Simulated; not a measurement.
Reactions of `C=[CH][Ga]([Cl])[Cl]`.

Computed with an electronic-structure code on PBE0-D4/def2-TZVP structures; ΔE is electronic, products minus reactants. CCSD(T)/CBS adds triple-zeta CCSD(T) − MP2 to the extrapolated MP2 energy (def2 sets, frozen cores). This one scheme is used for every species. For Ga, Se outer-core shells are correlated without core-valence functions, which leaves a few kJ/mol of doubt a bond. Scalar relativity is left out up to krypton. Each species was taken in one conformer, which may not be the lowest.

**Question.** Order these by ΔE at CCSD(T)/CBS, lowest first. (Estimate.)
A. `C=[CH][Ga]([Cl])[Cl]` + `CC(C)N` → `CC(C)[NH][Ga]([Cl])[Cl]` + `C=C`
B. `C=[CH][Ga]([Cl])[Cl]` + `O=C/C=C\O` → `[Cl][Ga-]1([Cl])[O]C=CC=[O+]1` + `C=C`
C. `C=[CH][Ga]([Cl])[Cl]` + `O[SiH2][SiH3]` → `C=CO[SiH2][SiH3]` + `[Cl][GaH][Cl]`
D. `C=[CH][Ga]([Cl])[Cl]` + H₂Se → `[Cl][Ga]([Cl])[SeH]` + `C=C`
E. `C=[CH][Ga]([Cl])[Cl]` + `CCCl` → `C=CC(C)Cl` + `[Cl][GaH][Cl]`

**Answer.** B (-150.8 kJ/mol), D (-94.0 kJ/mol), A (-40.0 kJ/mol), E (+31.4 kJ/mol), C (+73.7 kJ/mol).

Largest T1 diagnostic: 0.018, for `O=C/C=C\O`.

Wall-clock times of runs on species here: PBE0-D4/def2-TZVP vibrational analysis (13 runs), 4.5 s to 4.8 min each. They ran on 2 to 4 threads of various AMD EPYC and Arm Neoverse processors (where recorded), plus one NVIDIA H100 GPU for 2 of the runs. Some shared hosts and GPUs; development build.
